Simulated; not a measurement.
Ideal-gas functions of `[OH][SnH][OH]` radical at 600 K and 1 bar, from a frequency run at PBE0-D4/def2-TZVP.

Molar mass 153.73 g/mol, point group C1 (symmetry number 1), electronic degeneracy 2, moments of inertia 48.222, 82.344, 125.638 u Å². Harmonic wavenumbers (cm⁻¹, unscaled): 144, 156, 263, 474, 503, 596, 620, 785, 836, 1716, 3873, 3891.

Use S(trans) = R[1.5 ln M + 2.5 ln T − 1.1517]; rotational temperatures θ = 24.2544 K / I; S(rot) = R[ln(√π/σ · √(T³/θAθBθC)) + 1.5]; for each mode x = 1.438777 ν̃/T, S = R[x/(eˣ − 1) − ln(1 − e⁻ˣ)] and H = RT x/(eˣ − 1); 1 cm⁻¹ = 0.0119627 kJ/mol; R = 8.31446 J/(mol·K).

Question: By hand: the entropy, in J/(mol·K).

Answer: Translation 186.2. Rotation: θ = 0.503, 0.2945, 0.193 K, giving 111.8. Vibration, mode by mode: 17.20, 16.54, 12.28, 7.68, 7.24, 6.02, 5.74, 4.18, 3.80, 0.70, 0.01, 0.01, in all 81.4. Electronic 5.8. Sum 385.2 J/(mol·K).

Question: By hand: H − E and G − E in kJ/mol, counted from the electronic energy.

Answer: Zero-point energy ½ × 13857 × 0.0119627 = 82.9; thermal vibration 25.1; translation, rotation and pV give 4 RT = 20.0. H − E = 128.0 kJ/mol, and G − E = 128.0 − 600 × 385.2/1000 = -103.1 kJ/mol.

Vibration gives 21 % of the entropy, 17.2 J/(mol·K) of it from the mode under 150 cm⁻¹: soft modes count most, and the harmonic formula is weakest for them. The sum counts one conformer and one mirror image; others add a mixing term.

Wall-clock times of runs on this molecule (6 atoms): PBE0-D4/def2-TZVP relaxation, 28 s; PBE0-D4/def2-TZVP vibrational analysis, 62 s. They ran on 2 threads (processor not recorded). The program was a development build.
